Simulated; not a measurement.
Values are calculated unless marked as measured or tabulated.
Species: Rn2+. Configuration: [Hg] 6p4. Code: a radial shooting solver on a logarithmic mesh with Libxc functionals. Model: scalar-relativistic Kohn-Sham, PBE, spin-unpolarised, spherical densities, finite nucleus; Fermi nuclear charge, rms radius 5.6915 fm.

Normalised radial functions P(r) = r R(r), r in bohr:

```
   r/bohr * 4f, o 5p, + 6s (the largest magnitude, 1.63, reaches the edge; | marks zero, & curves that meet)
 0.001436                             &+
  0.00193                             &+
 0.002616                             &+
 0.003517                             & +
 0.004767                             *o+
 0.006409                             *o+
 0.008616                             * &
  0.01168                             *+ o
   0.0157                             &   o
  0.02111                            +*    o
  0.02861                           + *     o
  0.03846                          +  *     o
  0.05171                           + |* o
  0.07008                            o+  *
  0.09422                       o     |  + *
   0.1277                     o       |   +     *
   0.1717                          o  |+               *
   0.2308                         +   |      o                *
   0.3128                        +    |           o              *
   0.4206                             |+ o                     *
   0.5655                 o           |      +         *
   0.7664        o                    |    +   *
     1.03            o           +    |  *
    1.385                +    o       |*
    1.877               +           o *
    2.524                     +       &
    3.421                          +  &
    4.599                            +&
    6.184                             &
```

4f: eigenvalue -236.73 eV, 0 radial nodes, <r> = 0.407 bohr, 90 % of the charge inside 0.639 bohr. 5p: eigenvalue -147.71 eV, 3 radial nodes at r = 0.0652, 0.187, 0.450 bohr, <r> = 0.870 bohr, 90 % of the charge inside 1.25 bohr. 6s: eigenvalue -40.499 eV, 5 radial nodes at r = 0.0173, 0.0702, 0.181, 0.402, 0.904 bohr, <r> = 1.81 bohr, 90 % of the charge inside 2.58 bohr.

Cost: the run behind this took 0.14 s of wall time on one thread (processor not recorded).
